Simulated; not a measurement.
Values are calculated unless marked as measured or tabulated.
These are the eigenvalues of the occupied orbitals of an atom or ion with whole-number occupations (eV). Code: a radial shooting solver on a logarithmic mesh with Libxc functionals. Model: scalar-relativistic Kohn-Sham, PBE, spin-unpolarised, spherical densities, finite nucleus; Fermi nuclear charge, rms radius of each element as measured or else 0.836 A^(1/3) + 0.57 fm.

| orbital | eigenvalue |
|---|---|
| 1s | -138989.1 |
| 2s | -26749.76 |
| 2p | -21604.78 |
| 3s | -6910.140 |
| 3p | -5505.557 |
| 3d | -4420.482 |
| 4s | -1834.008 |
| 4p | -1376.506 |
| 4d | -963.1920 |
| 4f | -542.5297 |
| 5s | -420.2072 |
| 5p | -274.0275 |
| 5d | -133.3772 |
| 6s | -59.8301 |
| 6p | -26.4439 |
| 5f | -6.4266 |
| 7s | -5.1245 |
| 7p | -1.6552 |

Which element is it, and in what charge state? The configuration may be excited.

Answer. Z = 99, einsteinium, charge 0: Es in [Rn] 5f11 7s1 7p1. The list shows which subshells hold electrons but not how many an open one holds; the 1s level, -5107.8 hartree, gives Z - s = 101.1 by -(Z - s)^2/2, which with screening and relativity narrows Z to a few neighbours, and the depths of the outer levels then fix element, charge and occupations together.

Timing: the calculation behind this took 0.2 s of wall time on one thread (processor not recorded).
